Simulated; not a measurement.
Ideal-gas functions of `[NH][Si](O)(O)Cl` radical at 500 K and 1 bar, from a frequency run at PBE0-D4/def2-TZVP.

Molar mass 112.57 g/mol, point group C1 (symmetry number 1), electronic degeneracy 2, moments of inertia 124.924, 207.27, 213.221 u Å². Harmonic wavenumbers (cm⁻¹, unscaled): 118, 170, 207, 232, 275, 309, 327, 359, 524, 744, 790, 824, 875, 937, 994, 3527, 3906, 3929.

Use S(trans) = R[1.5 ln M + 2.5 ln T − 1.1517]; rotational temperatures θ = 24.2544 K / I; S(rot) = R[ln(√π/σ · √(T³/θAθBθC)) + 1.5]; for each mode x = 1.438777 ν̃/T, S = R[x/(eˣ − 1) − ln(1 − e⁻ˣ)] and H = RT x/(eˣ − 1); 1 cm⁻¹ = 0.0119627 kJ/mol; R = 8.31446 J/(mol·K).

Task: By hand: the entropy, in J/(mol·K).

Result: Translation 178.5. Rotation: θ = 0.1942, 0.117, 0.1138 K, giving 119.5. Vibration, mode by mode: 17.33, 14.34, 12.74, 11.83, 10.47, 9.56, 9.12, 8.40, 5.65, 3.41, 3.07, 2.85, 2.54, 2.20, 1.93, 0.00, 0.00, 0.00, in all 115.5. Electronic 5.8. Sum 419.3 J/(mol·K).

Task: By hand: H − E and G − E in kJ/mol, counted from the electronic energy.

Result: Zero-point energy ½ × 19047 × 0.0119627 = 113.9; thermal vibration 30.4; translation, rotation and pV give 4 RT = 16.6. H − E = 160.9 kJ/mol, and G − E = 160.9 − 500 × 419.3/1000 = -48.8 kJ/mol.

Vibration gives 28 % of the entropy, 17.3 J/(mol·K) of it from the mode under 150 cm⁻¹: soft modes count most, and the harmonic formula is weakest for them. The sum counts one conformer and one mirror image; others add a mixing term.

Wall-clock times of runs on this molecule (8 atoms): PBE0-D4/def2-TZVP relaxation, 66 s; PBE0-D4/def2-TZVP vibrational analysis, 2.1 min. They ran on 4 threads of Arm Neoverse V1. The hosts were shared with other jobs. The program was a development build.
